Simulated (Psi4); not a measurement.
Here is a job for Psi4.
```
memory 2 GB

molecule {
-1 1
C     0.06838840   -0.34344719    1.28001260
N    -0.02031578    0.57728452    0.03028326
C    -0.01464409   -0.23244926   -1.15661628
H     0.07446949    0.42980237    2.12358233
H    -1.00128293   -0.74920637    1.34561699
H     0.85112316    1.11606852    0.04720825
H     0.82050456   -0.96673735   -1.22449252
H     0.01871469    0.39617056   -2.06419785
H    -0.94378425   -0.81171072   -1.18007793
}

set {
  basis sto-3g
  scf_type pk
  puream true
  d_convergence 1e-8
  dft_radial_points 99
  dft_spherical_points 590
}

energy('cam-b3lyp')
print_variables()
```

### Question
What does this run give for the nuclear repulsion energy, total energy, number of basis functions?

### Answer

nuclear repulsion energy: 75.8102 Eh
total energy: -132.5359 Eh
number of basis functions: 21

A gas-phase anion may not be bound at this level; its values then depend on the basis.
